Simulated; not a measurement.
Cm I, 96 electrons, occupied as [Rn] 5f8 6d1 7s1 (not the ground configuration).

All-electron calculation, scalar-relativistic Kohn-Sham, PBEsol, spin-polarised, spherical densities, finite nucleus; open shells are filled with parallel spins first (spin-orbit coupling, left out, can overturn this in heavy ions); Fermi nuclear charge, rms radius 5.8153 fm. Program: a radial shooting solver on a logarithmic mesh with Libxc functionals.

Energy parts (eV):
| part | energy |
|---|---|
| total | -848779.84 |
| kinetic | 1015512.05 |
| electron-nucleus | -2164902.83 |
| Hartree | 314294.99 |
| exchange-correlation | -13684.05 |

Orbitals (lengths in bohr, moments of r in powers of bohr; r(max) is where P^2 peaks; r(90%) holds 90 % of the orbital's charge):
| orbital | occ. | eigenvalue (eV) | <r^4> | <r^2> | r(max) | r(90%) |
|---|---|---|---|---|---|---|
| 1s up | 1 | -128656.1 | 1.559e-07 | 0.0002318 | 0.007513 | 0.0238 |
| 1s down | 1 | -128656.1 | 1.559e-07 | 0.0002318 | 0.007513 | 0.0238 |
| 2s up | 1 | -24456.51 | 0.00002089 | 0.003443 | 0.04520 | 0.0841 |
| 2s down | 1 | -24456.47 | 0.00002088 | 0.003443 | 0.04520 | 0.0841 |
| 2p up | 3 | -20017.22 | 0.00001986 | 0.003149 | 0.03909 | 0.0830 |
| 2p down | 3 | -20017.19 | 0.00001985 | 0.003149 | 0.03909 | 0.0830 |
| 3s up | 1 | -6258.199 | 0.0007348 | 0.02206 | 0.1283 | 0.204 |
| 3s down | 1 | -6257.540 | 0.0007347 | 0.02206 | 0.1283 | 0.204 |
| 3p up | 3 | -5037.880 | 0.0009049 | 0.02405 | 0.1321 | 0.215 |
| 3p down | 3 | -5037.189 | 0.0009048 | 0.02405 | 0.1321 | 0.215 |
| 3d up | 5 | -4044.118 | 0.0007027 | 0.02010 | 0.1082 | 0.203 |
| 3d down | 5 | -4043.567 | 0.0007025 | 0.02010 | 0.1082 | 0.203 |
| 4s up | 1 | -1632.073 | 0.01452 | 0.1008 | 0.2850 | 0.427 |
| 4s down | 1 | -1631.620 | 0.01452 | 0.1009 | 0.2850 | 0.427 |
| 4p up | 3 | -1233.902 | 0.02059 | 0.1190 | 0.3066 | 0.467 |
| 4p down | 3 | -1233.508 | 0.02058 | 0.1190 | 0.3066 | 0.467 |
| 4d up | 5 | -856.1350 | 0.02553 | 0.1292 | 0.3092 | 0.495 |
| 4d down | 5 | -855.6979 | 0.02550 | 0.1291 | 0.3093 | 0.495 |
| 4f up | 7 | -464.5174 | 0.02744 | 0.1251 | 0.2662 | 0.505 |
| 4f down | 7 | -463.8577 | 0.02735 | 0.1249 | 0.2662 | 0.505 |
| 5s up | 1 | -368.3131 | 0.2482 | 0.4214 | 0.5856 | 0.866 |
| 5s down | 1 | -366.1977 | 0.2461 | 0.4196 | 0.5848 | 0.864 |
| 5p up | 3 | -242.6887 | 0.4149 | 0.5398 | 0.6529 | 0.986 |
| 5p down | 3 | -239.9728 | 0.4109 | 0.5370 | 0.6517 | 0.983 |
| 5d up | 5 | -116.7087 | 0.8254 | 0.7400 | 0.7327 | 1.17 |
| 5d down | 5 | -113.4487 | 0.8193 | 0.7363 | 0.7306 | 1.17 |
| 6s up | 1 | -52.9839 | 6.095 | 2.052 | 1.236 | 1.93 |
| 6s down | 1 | -49.7225 | 6.293 | 2.082 | 1.240 | 1.94 |
| 6p up | 3 | -23.6303 | 16.95 | 3.317 | 1.495 | 2.49 |
| 6p down | 3 | -21.0089 | 17.94 | 3.402 | 1.507 | 2.53 |
| 7s up | 1 | -4.1847 | 512.0 | 17.95 | 3.362 | 5.86 |
| 5f up | 7 | -3.6123 | 12.71 | 2.140 | 0.9267 | 2.12 |
| 7s down | 0 | -2.6445 | 654.5 | 19.86 | 3.477 | 6.20 |
| 6d up | 1 | -1.2805 | 709.8 | 17.35 | 2.450 | 6.18 |
| 5f down | 1 | -0.3212 | 26.12 | 2.513 | 0.9249 | 2.28 |

The highest occupied level is 5f down at -0.321 eV. The configuration is held as typed, so some empty levels lie below it. The density falls to 0.001 e/bohr^3 at r = 4.99 bohr. Summed over all electrons, <r^2> = 92.91 bohr^2, which gives a Langevin (diamagnetic) susceptibility term of -73.6 x 10^-6 cm^3/mol. The electron density at the nucleus is 9.637e+06 e/bohr^3 (large components only). Spin moment in Bohr magnetons: 8.

Run time: the calculation behind this took 0.47 s of wall time on one thread (processor not recorded).
